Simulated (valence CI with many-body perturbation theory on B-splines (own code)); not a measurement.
Results of a calculation; reference values are marked as such.
# Fm¹⁷⁺: magnetic and hyperfine properties of the levels

Level of theory: configuration interaction combined with many-body perturbation theory (CI+MBPT): five valence electrons over a frozen Dirac-Fock core [Xe] 4f14 5d10, a basis of 7 s, 7 p, 7 d, 7 f, 4 g, 2 h functions for each j, with the one-electron correlation potential Σ1 (screened to all orders), the two-electron term Σ2, the three-electron term Σ3, Breit, model QED; selected single and double excitations, second order for the rest, scaled by the run's own slope (own B-spline code, finite nucleus).

No measured spectrum was set against this ion. As an estimate, terms of the open shell hold to a few per cent of their energy, and close levels can change places; configurations with another count of f electrons can be misplaced by thousands of cm⁻¹. Core correlation moves these levels by up to 12000 cm⁻¹, and in measured spectra 5 to 20 % of such shifts remained as error; rates that hang on mixing are uncertain with them. Among the levels kept, up to 600 cm⁻¹ of a level comes from second order outside the variational space, and about a tenth of that is noise between levels of different J, which matters for small intervals. Only levels of the ground parity were solved; by the run's estimate the other parity begins above the list, which can be wrong where configurations are misplaced.

A/g_I is the dipole constant over the nuclear g factor μ/I (μ in nuclear magnetons, uniformly magnetised nucleus), B/Q the quadrupole constant per barn. Both hold the static response of the core; the bare values leave it out. Large factors of s and p1/2 electrons are usually good to 5 to 10 %; those of open d and f shells near neutrality can be off by tens of per cent, and small factors of p3/2, d and f electrons come from cancelling terms and can be off by a factor of two or in sign, in half-filled shells by more. B is blank for J = 1/2, where it vanishes, and for nearly pure S terms. Energies count from the lowest level.

Levels are named by their leading jj configuration (3d3/2^4 stands for four electrons in 3d with j = 3/2), which in mixed levels can hold well under half, so a name can repeat and another be missing. Letters in brackets count levels of one name in rising energy.

| Level | E (eV) | g | A/g_I (MHz) | A/g_I bare | B/Q (MHz/b) | B/Q bare |
| --- | --- | --- | --- | --- | --- | --- |
| (5f5/2^3 6s^2) J=9/2 | 0.0000 | 0.786 | 2690 | 2620 | 587 | 556 |
| (5f5/2^3 6s^2) J=3/2 | 1.679 | 0.808 | -4690 | -4290 | -256 | -356 |
| (5f5/2^2 5f7/2 6s^2) J=11/2 [a] | 2.473 | 0.976 | 1750 | 1990 | 1200 | 853 |
| (5f5/2^2 6s^2 6p1/2) J=9/2 | 2.585 | 0.822 | 24800 | 23700 | 2690 | 1870 |
| (5f5/2^3 6s^2) J=5/2 | 2.973 | 0.756 | 13400 | 12700 | 840 | 718 |
| (5f5/2^2 5f7/2 6s^2) J=9/2 | 3.758 | 1.011 | 2750 | 3120 | -1050 | -847 |
| (5f5/2^2 5f7/2 6s^2) J=5/2 [a] | 4.058 | 0.955 | 11500 | 11100 | -1340 | -1040 |
| (5f5/2^2 5f7/2 6s^2) J=13/2 | 4.105 | 1.059 | 1600 | 2070 | 2670 | 1810 |
| (5f5/2^2 5f7/2 6s^2) J=3/2 [a] | 4.143 | 1.373 | -681 | 238 | -559 | -522 |
| (5f5/2^2 6s^2 6p1/2) J=7/2 | 4.302 | 0.842 | -20200 | -18800 | 551 | 3.44 |
| (5f5/2^2 5f7/2 6s^2) J=7/2 [a] | 4.516 | 1.018 | 3660 | 3970 | -2300 | -1770 |
| (5f5/2^2 6s^2 6p1/2) J=5/2 | 4.840 | 0.792 | 19800 | 18700 | -501 | -101 |
| (5f5/2^2 6s^2 6p1/2) J=3/2 | 5.321 | 0.739 | -22900 | -22000 | -570 | -237 |
| (5f5/2^2 5f7/2 6s^2) J=15/2 | 5.371 | 1.109 | 1290 | 1950 | 4360 | 2890 |
| (5f5/2^2 5f7/2 6s^2) J=7/2 [b] | 5.426 | 1.077 | 923 | 1300 | 1540 | 1030 |
| (5f5/2^2 5f7/2 6s^2) J=11/2 [b] | 5.500 | 1.034 | 8840 | 8800 | 1470 | 804 |
| (5f5/2^2 5f7/2 6s^2) J=5/2 [b] | 6.073 | 1.108 | 757 | 1370 | 1570 | 1220 |
| (5f5/2 5f7/2 6s^2 6p1/2) J=9/2 [a] | 6.095 | 1.085 | -6750 | -5850 | 882 | 239 |
| (5f5/2 5f7/2^2 6s^2) J=13/2 [a] | 6.281 | 0.996 | 2390 | 2510 | 3740 | 2750 |
| (5f5/2^2 5f7/2 6s^2) J=1/2 | 6.356 | 0.396 | 7620 | 7940 |  |  |
| (5f5/2 5f7/2 6s^2 6p1/2) J=11/2 | 6.585 | 1.060 | 8360 | 8420 | 1370 | 463 |
| (5f5/2 5f7/2 6s^2 6p1/2) J=9/2 [b] | 6.627 | 1.100 | 4610 | 4950 | 193 | -17.7 |
| (5f5/2^2 5f7/2 6s^2) J=3/2 [b] | 6.714 | 1.006 | -4580 | -3710 | -14.8 | 97.7 |
| (5f5/2 5f7/2 6s^2 6p1/2) J=7/2 [a] | 6.807 | 1.046 | -1450 | -890 | -819 | -547 |
| (5f5/2 5f7/2 6s^2 6p1/2) J=5/2 [a] | 7.151 | 1.065 | -12200 | -11100 | -655 | -353 |
| (5f5/2 5f7/2^2 6s^2) J=9/2 [a] | 7.294 | 1.069 | 3390 | 3720 | -575 | -486 |
| (5f5/2 5f7/2^2 6s^2) J=7/2 [a] | 7.417 | 1.060 | 3650 | 3800 | -1450 | -978 |
| (5f5/2 5f7/2^2 6s^2) J=3/2 [a] | 7.515 | 1.292 | 1770 | 2150 | 29.6 | 130 |
| (5f5/2 5f7/2^2 6s^2) J=15/2 | 7.567 | 1.050 | 1400 | 1740 | 5630 | 3970 |
| (5f5/2^2 6s^2 6p1/2) J=1/2 | 7.692 | 0.400 | 147000 | 139000 |  |  |
| (5f5/2 5f7/2^2 6s^2) J=11/2 [a] | 7.750 | 1.052 | 509 | 800 | 1260 | 828 |
| (5f5/2 5f7/2 6s^2 6p1/2) J=9/2 [c] | 7.889 | 1.081 | 7910 | 8010 | 478 | 7.53 |
| (5f5/2 5f7/2 6s^2 6p1/2) J=7/2 [b] | 8.081 | 1.080 | 6710 | 6790 | -186 | -126 |
| (5f5/2 5f7/2^2 6s^2) J=5/2 | 8.247 | 1.099 | 5820 | 6010 | -2890 | -2210 |
| (5f5/2 5f7/2 6s^2 6p1/2) J=13/2 | 8.280 | 1.093 | 13900 | 13800 | 2040 | 742 |
| (5f5/2 5f7/2^2 6s^2) J=7/2 [b] | 8.945 | 1.306 | -1130 | -231 | 3250 | 2140 |
| (5f5/2 5f7/2 6s^2 6p1/2) J=3/2 | 8.947 | 1.207 | -16600 | -14900 | -1170 | -642 |
| (5f5/2 6s^2 6p1/2^2) J=5/2 | 9.023 | 1.008 | 1240 | 1770 | -141 | -489 |
| (5f5/2 5f7/2^2 6s^2) J=11/2 [b] | 9.041 | 1.141 | 861 | 1500 | 167 | -61.9 |
| (5f5/2 5f7/2^2 6s^2) J=9/2 [b] | 9.111 | 1.038 | 2630 | 2810 | 1840 | 1420 |

The run behind this took 13 min (wall time) on one thread of Intel Xeon at 2.3 GHz. The host was shared, so the time is rough.
